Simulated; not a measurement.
Input for the program:
Input:
```yaml
crystal:
  periodic: [false, false, false]
  atoms:
    - {symbol: N, position_ang: [0.00830871, 0.14420838, 0.03600876]}
    - {symbol: H, position_ang: [-0.83900747, -0.45692595, -0.13059056]}
    - {symbol: H, position_ang: [0.78084648, -0.55253269, -0.12147079]}
basis:
  gaussian:
    orbitals: aug-cc-pVDZ
hamiltonian:
  xc: {name: BHLYP}
total_charge: -1
```

Problem. Predict the total energy from BHLYP/aug-cc-pVDZ.

Solution. -55.8684 Eh

Problem. Predict the number of basis functions from BHLYP/aug-cc-pVDZ.

Solution. 41

A gas-phase anion may not be bound at this level; its values then depend on the basis.
